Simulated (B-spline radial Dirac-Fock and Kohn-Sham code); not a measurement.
# Diagram lines of Ac⁴⁰⁺

System: the Ac⁴⁰⁺ ion, 1s2 2s2 2p6 3s2 3p6 3d10 4s2 4p6 4d10 4f3.

The run's input, task.json:

```json
{"items": [{
  "Z": 89,
  "q": 40,
  "cfg": [[1, 0, 2], [2, 0, 2], [2, 1, 6], [3, 0, 2], [3, 1, 6], [3, 2, 10], [4, 0, 2], [4, 1, 6], [4, 2, 10], [4, 3, 3]],
  "A": 227,
  "rrms": 5.6697,
  "do": ["binding"]
}]}
```

Run with: `python xray_run.py task.json out`

Model: ΔSCF Dirac-Fock with Breit, self-energy and vacuum polarisation, finite nucleus, configuration average. Program: a radial B-spline solver. A line energy is the difference of two single-hole energies; the list is a selection of electric-dipole transitions between resolved j subshells. Correlation and solid-state effects are left out.

| line | energy (eV) | wavelength (Å) |
| --- | --- | --- |
| Kβ2' (K-N3) | 106039.9 | 0.11692 |
| Kβ2'' (K-N2) | 105817.9 | 0.11717 |
| Kβ1 (K-M3) | 102865.1 | 0.12053 |
| Kβ3 (K-M2) | 102115.1 | 0.12142 |
| Kα1 (K-L3) | 90883.9 | 0.13642 |
| Kα2 (K-L2) | 87672.3 | 0.14142 |
| Lγ3 (L1-N3) | 19137.8 | 0.64785 |
| Lγ2 (L1-N2) | 18915.8 | 0.65545 |
| Lγ1 (L2-N4) | 18616.6 | 0.66599 |
| Lγ5 (L2-N1) | 17990.2 | 0.68918 |
| Lβ3 (L1-M3) | 15963.0 | 0.77670 |
| Lβ1 (L2-M4) | 15734.5 | 0.78798 |
| Lβ2 (L3-N5) | 15448.7 | 0.80255 |
| Lβ15 (L3-N4) | 15405.0 | 0.80483 |
| Lβ4 (L1-M2) | 15213.0 | 0.81499 |
| Lβ6 (L3-N1) | 14778.6 | 0.83894 |
| Lη (L2-M1) | 14099.0 | 0.87939 |
| Lα1 (L3-M5) | 12675.3 | 0.97815 |
| Lα2 (L3-M4) | 12522.8 | 0.99006 |
| Lℓ (L3-M1) | 10887.3 | 1.1388 |
| M1-N3 | 4268.6 | 2.9045 |
| M2-N4 | 4173.8 | 2.9705 |
| M1-N2 | 4046.7 | 3.0639 |
| M2-N1 | 3547.4 | 3.4951 |
| Mγ (M3-N5) | 3467.6 | 3.5756 |
| M3-N4 | 3423.8 | 3.6212 |
| M3-N1 | 2797.4 | 4.4321 |
| M4-N3 | 2633.1 | 4.7086 |
| Mζ1 (M5-N3) | 2480.6 | 4.9981 |
| Mζ2 (M4-N2) | 2411.2 | 5.1421 |

Values without a named source are computed, but for edge energies of neutral atoms, which are taken from tables.
